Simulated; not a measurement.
Reactions of `CCC(=N)N`.

Calculated with an electronic-structure code (gas phase, PBE0-D4/def2-TZVP geometries, no zero-point term in ΔE). CBS: MP2 limit from def2 TZ/QZ plus the TZ coupled-cluster correction, frozen cores. This one scheme is used for every species. Double bonds are as drawn, so ΔE can hold a change between cis and trans. DFT in def2-TZVPP. B3LYP here is the variant with VWN-RPA as its local correlation; programs differ in this. For Br, Se outer-core shells are correlated without core-valence functions, which leaves a few kJ/mol of doubt a bond. Scalar relativity is left out up to krypton. Each species was taken in one conformer, which may not be the lowest.

```json
{"reaction": "`CCC(=N)N` + `[CH3][AlH][OH]` → `[CH3][Al]([OH])[C](=N)N` + `CC`", "ωB97X-V (kJ/mol)": "-20", "B3LYP-D4 (kJ/mol)": "-28"}
{"reaction": "`CCC(=N)N` + `CB(O)[SeH]` → `COB(C)[SeH]` + `CC(=N)N`", "ωB97X-V (kJ/mol)": "46", "B3LYP-D4 (kJ/mol)": "42"}
{"reaction": "`CCC(=N)N` + `C/N=C\\N` → `C/N=C/NC` + `CC(=N)N`", "ωB97X-V (kJ/mol)": "17", "B3LYP-D4 (kJ/mol)": "13"}
{"reaction": "`CCC(=N)N` + HBr → `N=C(N)Br` + `CC`", "ωB97X-V (kJ/mol)": "32", "B3LYP-D4 (kJ/mol)": "24"}
```

Problem. Give the CCSD(T)/CBS values in the same order. (An estimate is asked.)

Solution. Computed: -23, 48, 20, 35 kJ/mol.

Largest T1 diagnostic: 0.014, for `[CH3][Al]([OH])[C](=N)N`.

Wall-clock times of runs on species here (2 to 13 atoms): PBE0-D4/def2-TZVPP single point (11 runs), 0.5 to 4.2 s each; PBE0-D4/def2-TZVP vibrational analysis (9 runs), 3.5 s to 4.2 min each. They ran on 2 to 4 threads of various AMD EPYC, Arm Neoverse and Intel Xeon processors (where recorded). Some hosts were shared, and the program was a development build.
